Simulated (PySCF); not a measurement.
**Fr⁷⁴⁺: fine-structure interval**

Fr⁷⁴⁺ [Ne] 3s2 3p1 [3p1/2^1, M_J = 1/2] → Fr⁷⁴⁺ [Ne] 3s2 3p1 [3p3/2^1, M_J = 3/2], as a difference of total energies. Calculation: PySCF 2.14, in an even-tempered Gaussian basis (17 s from 28 bohr⁻², ratio 2.4; 14 p from 37 bohr⁻², ratio 2.4; 4 d from 120 bohr⁻², ratio 2.6; 4 f from 180 bohr⁻², ratio 2.6); the two-component X2C-1e Hamiltonian. Correlated levels: 1s2 frozen; the 44 highest virtual spinors dropped. "Screened" scales the spin-orbit matrix elements by Boettger's factors to mimic the two-electron term; Breit and QED terms are absent.

| method | fine-structure interval (cm⁻¹) |
| --- | --- |
| GHF (screened spin-orbit) | 6505600 |
| GMP2 (screened spin-orbit) | 6496700 |
| GHF (bare spin-orbit) | 6684800 |
